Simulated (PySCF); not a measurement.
Md⁶⁸⁺: ionisation energy

Md⁶⁸⁺ [Ar] 3d10 4s2 4p3 (4S) → Md⁶⁹⁺ [Ar] 3d10 4s2 4p2 (3P), as a difference of total energies. All numbers are calculated (PySCF 2.14, the spin-free X2C one-electron Hamiltonian (Gaussian nucleus), in an even-tempered Gaussian basis (17 s from 12 bohr⁻², ratio 2.5; 14 p from 16 bohr⁻², ratio 2.5; 7 d from 28 bohr⁻², ratio 2.5; 4 f from 73 bohr⁻², ratio 2.7; 4 g from 110 bohr⁻², ratio 2.7)). Correlated levels: outer shells: [Ne] frozen; virtual orbitals above 40 to 60 times the deepest correlated orbital energy dropped. The calculations carry no spin-orbit coupling.

```tsv
method	ionisation energy (eV)
UHF	5133.6
LDA	5134.6
PBE	5134.1
PBE0	5134.3
r2SCAN	5135.4
B3LYP	5134.9
B97-3	5134.0
MP2 (outer shells)	5134.9
SCS-MP2 (outer shells)	5134.5
```

Spin-orbit coupling is strong in these open shells (close to jj coupling). The scalar numbers leave it out and a first-order estimate fails, so it can dominate the gap to the real levels.

Breit and QED terms and the two-electron picture change are absent.

For comparison: 4970 ± 50 eV (theoretical estimate listed by NIST; NIST Atomic Spectra Database, ionization energies).
